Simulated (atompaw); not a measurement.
## Scattering properties, PAW (atompaw) potential for Rh (Z = 45)

```json
{
 "Element": "Rh (Z = 45)",
 "Generator": "atompaw 4.2.0.5",
 "Type": "PAW",
 "Functional": "LDA (PW92)",
 "Relativity": "scalar-relativistic",
 "Frozen core": "[Ar] 3d10",
 "Valence charge": "17",
 "Reference configuration": "4s2 4p6 4d7 5s2 5p0",
 "Partial waves": "4s (bound): rc 1.70 bohr; 5s (bound): rc 1.45 bohr; 4p (bound): rc 1.20 bohr; 5p (bound, empty): rc 2.05 bohr; 4d (bound): rc 2.05 bohr; 4d channel at 0.05 Ry: rc 2.05 bohr",
 "Local potential": "bessel scheme, radius 1.85 bohr",
 "Core correction": "smooth core density matched at 1.90 bohr",
 "Augmentation charge": "sinc compensation charge, radius 1.70 bohr; PAW radius 2.05 bohr; waves and projectors: custom polynom2 7 10 vanderbiltortho"
}
```

The phase is arctan(r·u′/u) with u = r·R(r), unwrapped; energies in Ry, scanned from -8 to 5 Ry. A pole is an energy at which the radial function vanishes at the test radius. The pseudo phase is shifted by a multiple of π to meet the all-electron one at the reference energy, and phase errors are pseudo minus all-electron; the curves can meet again beyond the range given. Levels narrower than the energy grid can be missing from the lists of poles.

For each channel, where are the poles, and over which energies does the pseudopotential scatter like the atom?

```json
{"channel": "s", "radius (bohr)": "2.06", "reference energy (Ry)": "-0.41", "poles, all-electron": "-6.20", "poles, pseudo": "-6.20", "unbroken range about the reference energy with phases within 0.05 rad": "the whole range", "phase error 1 Ry above the reference energy (rad)": "-0.004"}
{"channel": "p", "radius (bohr)": "2.06", "reference energy (Ry)": "-0.11", "poles, all-electron": "-3.69", "poles, pseudo": "-3.69", "unbroken range about the reference energy with phases within 0.05 rad": "the whole range", "phase error 1 Ry above the reference energy (rad)": "+0.000"}
{"channel": "d", "radius (bohr)": "2.06", "reference energy (Ry)": "-0.65", "poles, all-electron": "0.22", "poles, pseudo": "0.22", "unbroken range about the reference energy with phases within 0.05 rad": "below 3.8", "phase error 1 Ry above the reference energy (rad)": "+0.000"}
```

Phases in the p channel:

| E (Ry) | all-electron | pseudo |
| --- | --- | --- |
| -8.00 | 1.376 | 1.376 |
| -7.76 | 1.372 | 1.372 |
| -7.52 | 1.367 | 1.367 |
| -7.28 | 1.362 | 1.362 |
| -7.04 | 1.356 | 1.356 |
| -6.80 | 1.349 | 1.349 |
| -6.56 | 1.342 | 1.342 |
| -6.32 | 1.334 | 1.333 |
| -6.08 | 1.323 | 1.323 |
| -5.84 | 1.311 | 1.311 |
| -5.60 | 1.296 | 1.296 |
| -5.36 | 1.276 | 1.276 |
| -5.12 | 1.248 | 1.248 |
| -4.88 | 1.203 | 1.203 |
| -4.64 | 1.119 | 1.119 |
| -4.40 | 0.887 | 0.887 |
| -4.16 | -0.333 | -0.333 |
| -3.92 | -1.375 | -1.375 |
| -3.68 | -1.578 | -1.578 |
| -3.44 | -1.658 | -1.658 |
| -3.20 | -1.704 | -1.704 |
| -2.96 | -1.735 | -1.735 |
| -2.72 | -1.759 | -1.759 |
| -2.48 | -1.780 | -1.780 |
| -2.24 | -1.800 | -1.800 |
| -2.00 | -1.818 | -1.818 |
| -1.76 | -1.837 | -1.837 |
| -1.52 | -1.857 | -1.857 |
| -1.28 | -1.878 | -1.878 |
| -1.04 | -1.901 | -1.901 |
| -0.80 | -1.927 | -1.927 |
| -0.56 | -1.957 | -1.957 |
| -0.32 | -1.992 | -1.992 |
| -0.08 | -2.033 | -2.033 |
| 0.16 | -2.084 | -2.084 |
| 0.40 | -2.147 | -2.147 |
| 0.64 | -2.227 | -2.227 |
| 0.88 | -2.332 | -2.332 |
| 1.12 | -2.473 | -2.473 |
| 1.36 | -2.663 | -2.662 |
| 1.60 | -2.910 | -2.910 |
| 1.84 | -3.204 | -3.204 |
| 2.08 | -3.504 | -3.504 |
| 2.32 | -3.763 | -3.763 |
| 2.56 | -3.964 | -3.964 |
| 2.80 | -4.114 | -4.113 |
| 3.04 | -4.225 | -4.225 |
| 3.28 | -4.310 | -4.309 |
| 3.52 | -4.375 | -4.375 |
| 3.76 | -4.428 | -4.427 |
| 4.00 | -4.470 | -4.469 |
| 4.24 | -4.505 | -4.505 |
| 4.48 | -4.535 | -4.534 |
| 4.72 | -4.560 | -4.560 |
| 4.96 | -4.582 | -4.582 |

Cost: the atompaw run behind this took 5.9 s (wall time) on one thread (processor not recorded).
